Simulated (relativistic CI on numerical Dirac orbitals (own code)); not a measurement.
Radial Dirac CI calculation of Fm XXVII.

Command:

```sh
python run_levels.py task.json out
```

Input:

```
atom Fm  Z=100  charge=26  electrons=74
nucleus A=257  rms_radius_fm=58.8517
hamiltonian dirac-coulomb  breit=on  qed=on  c_scale=1
orbitals kli  potential=per-configuration
slater_scale 1
correlation none
mixing on
grid step=0.0125 r_max=9.6
scf mixing=0.4 start=green max_iterations=67 tolerance=2e-08 node_fill=0.05
configurations
  [Xe] 4f14 5d6
  [Kr] 4d10 4f14 5s2 5p5 5d7
  [Kr] 4d10 4f14 5s2 5p4 5d8
  [Xe] 4f14 5d5 6s
  [Kr] 4d10 4f14 5s 5p6 5d7
end
```

Output:

```
SCF 1: [Xe] 4f14 5d6
 iter      energy (Ha)   residual   last orbital (Ha)
    1    -33391.688344   8.43e+00    -52.17747
    2    -33762.437510   4.06e+00    -38.22144
    3    -33862.617390   4.72e-01    -28.05376
    4    -33864.384334   3.34e-01    -28.41104
    5    -33865.015006   1.79e-02    -27.60197
    6    -33865.015446   5.40e-03    -27.57898
    7    -33865.016387   5.64e-04    -27.57642
    8    -33865.016436   4.01e-05    -27.57720
    9    -33865.016437   2.97e-05    -27.57718
   10    -33865.016435   4.09e-07    -27.57713
   11    -33865.016435   1.58e-07    -27.57713
   12    -33865.016435   2.34e-10    -27.57713
SCF 2: [Kr] 4d10 4f14 5s2 5p5 5d7
 iter      energy (Ha)   residual   last orbital (Ha)
    1    -33384.422181   8.43e+00    -52.17747
    2    -33755.850450   4.05e+00    -38.20556
    3    -33856.053790   4.70e-01    -28.04555
    4    -33857.796823   3.30e-01    -28.40973
    5    -33858.412127   1.74e-02    -27.60370
    6    -33858.412732   5.36e-03    -27.58144
    7    -33858.413622   5.32e-04    -27.57891
    8    -33858.413665   4.01e-05    -27.57963
    9    -33858.413665   2.83e-05    -27.57961
   10    -33858.413663   4.11e-07    -27.57957
   11    -33858.413663   1.60e-07    -27.57957
   12    -33858.413663   2.36e-10    -27.57957
SCF 3: [Kr] 4d10 4f14 5s2 5p4 5d8
 iter      energy (Ha)   residual   last orbital (Ha)
    1    -33377.047476   8.43e+00    -52.17747
    2    -33749.174830   4.05e+00    -38.19018
    3    -33849.404064   4.68e-01    -28.03867
    4    -33851.121662   3.26e-01    -28.40925
      ... 20 steps not shown
SCF 5: [Kr] 4d10 4f14 5s 5p6 5d7
 iter      energy (Ha)   residual   last orbital (Ha)
    1    -33379.227510   8.42e+00    -52.17747
    2    -33750.908938   4.05e+00    -38.22450
    3    -33851.123624   4.67e-01    -28.09278
    4    -33852.838335   3.27e-01    -28.45695
    5    -33853.444560   1.72e-02    -27.65545
    6    -33853.445415   5.35e-03    -27.63310
    7    -33853.446243   5.09e-04    -27.63072
    8    -33853.446277   4.04e-05    -27.63140
    9    -33853.446278   2.73e-05    -27.63138
   10    -33853.446276   3.37e-07    -27.63134
   11    -33853.446276   1.65e-07    -27.63134
   12    -33853.446276   1.86e-10    -27.63134
orbital energies (Ha): 4d5/2 -60.7909  4f5/2 -46.4337  4f7/2 -45.7329  5s -38.7625  5p1/2 -36.6626  5p3/2 -32.8122  5d3/2 -28.2668  5d5/2 -27.5771
configuration averages (Ha): Dirac-Coulomb, Breit, QED
  5s2 5p6 5d6                 -33865.016435   47.930690   27.422457
  5s2 5p5 5d7                 -33858.413663   47.898536   27.415045
  5s2 5p4 5d8                 -33851.725164   47.866268   27.407603
  5s2 5p6 5d5 6s              -33858.369064   47.930569   27.435010
  5s 5p6 5d7                  -33853.446276   47.907674   27.392995
levels: no., configuration, term, J, E (cm-1), weight
   1 5s2 5p6 5d6            3F   4                0.0  0.41
   2 5s2 5p6 5d6            3P   2            14419.3  0.40
   3 5s2 5p6 5d6            3P   0            50967.6  0.54
   4 5s2 5p6 5d6            5D   3           128776.9  0.63
   5 5s2 5p6 5d6            5D   4           134124.9  0.45
   6 5s2 5p6 5d6            5D   1           137726.5  0.48
   7 5s2 5p6 5d6            3G   5           154241.6  0.61
   8 5s2 5p6 5d6            3H   6           156837.0  0.67
   9 5s2 5p6 5d6            3F   2           164494.1  0.47
  10 5s2 5p6 5d6            3D   3           168916.2  0.32
  11 5s2 5p6 5d6            3P   0           186766.2  0.67
  12 5s2 5p6 5d6            3P   1           195894.6  0.65
  13 5s2 5p6 5d6            3D   2           197625.0  0.33
  14 5s2 5p6 5d6            1G   4           199160.6  0.43
lowest total energy -33790.847604 Ha
end: converged
```

Against the reference input this run has: nuclear radius 58.8517 fm. The reference run ends at -34518.910020 Ha with Breit and QED terms. The iteration limit was 67 against 150. With a changed speed of light or nuclear radius the levels are not those of the real ion, and the QED model is not rescaled. This setting is bad on purpose; its numbers may not be properties of the ion.

Run time about 0.47 s of CPU on one thread of Neoverse-V2 (shared host).
